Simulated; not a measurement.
Isomers of C2H6SSi, relaxed with PBE0-D4/def2-TZVP; electronic energies, one conformer each and not always the lowest. Functionals use def2-TZVPP; CBS adds triple-zeta CCSD(T) − MP2 to the MP2 limit of def2-TZVPP and def2-QZVPP.

Problem. Order them by energy at frozen-core CCSD(T)/CBS, lowest first. (An estimate is asked.)
A. `C1[SiH2]CS1`
B. `SC1C[SiH2]1`
C. `C=C([SiH3])S`
D. `[SiH3]CC=S`
E. `C[SiH]1CS1`
F. `C[Si]SC`
G. `C1CS[SiH2]1`

Solution. E (0.0 kJ/mol), G (13.9 kJ/mol), F (52.8 kJ/mol), A (71.1 kJ/mol), D (114.2 kJ/mol), C (124.4 kJ/mol), B (167.5 kJ/mol).

Problem. How do ωB97M-V, B3LYP, HF/CBS(def2), PBE-D4 place them (kJ/mol, against `C[SiH]1CS1`)? (An estimate is asked.)

Solution. Computed: 
```csv
isomer,ωB97M-V,B3LYP,HF/CBS(def2),PBE-D4
`C1[SiH2]CS1`,70.5,75.0,67.8,73.9
`SC1C[SiH2]1`,166.0,166.2,169.8,164.2
`C1CS[SiH2]1`,14.5,18.6,6.3,18.5
`C[Si]SC`,49.1,41.2,50.0,45.8
`[SiH3]CC=S`,119.7,102.7,95.0,119.0
`C=C([SiH3])S`,129.8,114.0,103.2,130.0
```

B3LYP here is the variant with VWN-RPA as its local correlation; programs differ in this.

Wall times of runs on species here (10 atoms): PBE-D4/def2-TZVPP single point (7 runs), 1.4 to 4 s each; PBE0-D4/def2-TZVP vibrational analysis (6 runs), 72 s to 3.6 min each. They ran on 2 threads of various AMD EPYC and Arm Neoverse processors. The hosts were shared, and the program was a development build.
